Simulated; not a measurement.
Reactions of C₂H₇Cl₂NSi₂, SMILES `C=C[SiH](Cl)N[SiH2]Cl`.

Isolated molecules relaxed with PBE0-D4/def2-TZVP; ΔE leaves out vibrations. CCSD(T)/CBS adds triple-zeta CCSD(T) − MP2 to the extrapolated MP2 energy (def2 sets, frozen cores). This one scheme is used for every species. DFT in def2-TZVPP. No spin–orbit coupling; open shells (•) take unrestricted orbitals. For Ge, Se outer-core shells are correlated without core-valence functions, which leaves a few kJ/mol of doubt a bond. Scalar relativity is left out up to krypton. Each species was taken in one conformer, which may not be the lowest.

```csv
reaction,CCSD/CBS(def2) (eV),PBE0-D4 (eV),ωB97X-V (eV),r2SCAN-D4 (eV),CCSD(T)/CBS(def2) (eV)
`C=C[SiH](Cl)N[SiH2]Cl` + `CC(=O)Cl` → `C=C[SiH](Cl)Cl` + `CC(=O)N[SiH2]Cl`,-0.77,-0.77,-0.79,-0.73,-0.73
`C=C[SiH](Cl)N[SiH2]Cl` → `[NH][SiH2]Cl`• + `C=C[SiH]Cl`•,5.19,4.98,5.18,4.82,5.29
`C=C[SiH](Cl)N[SiH2]Cl` + `N[SiH3]` → `[SiH3]N[SiH2]Cl` + `C=C[SiH](N)Cl`,-0.08,-0.06,-0.07,-0.07,-0.07
`C=C[SiH](Cl)N[SiH2]Cl` + H–F → `C=C[SiH](F)N[SiH2]Cl` + HCl,-0.48,-0.40,-0.50,-0.50,-0.45
`C=C[SiH](Cl)N[SiH2]Cl` → `C=C[SiH](N)Cl` + `[SiH]Cl`,2.71,2.76,2.81,2.85,2.73
`C=C[SiH](Cl)N[SiH2]Cl` + `[OH][GeH3]` → `Cl[SiH2][O][GeH3]` + `C=C[SiH](N)Cl`,-0.60,-0.53,-0.58,-0.58,-0.58
`C=C[SiH](Cl)N[SiH2]Cl` + `F[SiH](F)Cl` → `C=C[SiH2]Cl` + `F[Si](F)(Cl)N[SiH2]Cl`,-0.05,-0.04,-0.04,-0.05,-0.03
`C=C[SiH](Cl)N[SiH2]Cl` → `C=C[SiH2]N[SiH](Cl)Cl`,0.09,0.07,0.08,0.07,0.08
`C=C[SiH](Cl)N[SiH2]Cl` + `C[SeH]` → `C[Se][SiH2]Cl` + `C=C[SiH](N)Cl`,0.00,-0.06,0.02,-0.04,-0.01
`C=C[SiH](Cl)N[SiH2]Cl` + `C=C[Si](F)(F)Cl` → `C=C[SiH](Cl)C=C` + `F[Si](F)(Cl)N[SiH2]Cl`,0.00,0.02,0.02,0.01,0.00
```

Largest T1 diagnostic: 0.026, for `C=C[SiH]Cl`•, so its coupled-cluster energy is less sure.

Wall-clock times of runs on species here (2 to 14 atoms): PBE0-D4/def2-TZVPP single point (23 runs), 0.15 to 7.5 s each on 2 to 4 threads, plus one NVIDIA H100 GPU for 6 of the runs; PBE0-D4/def2-TZVP vibrational analysis (18 runs), 1.2 s to 7.6 min each on 2 to 4 threads, plus one NVIDIA H100 GPU for one of the runs. They ran on various AMD EPYC, Arm Neoverse and Intel Xeon processors (where recorded). Some hosts and some GPUs were shared with other jobs. The program was a development build.
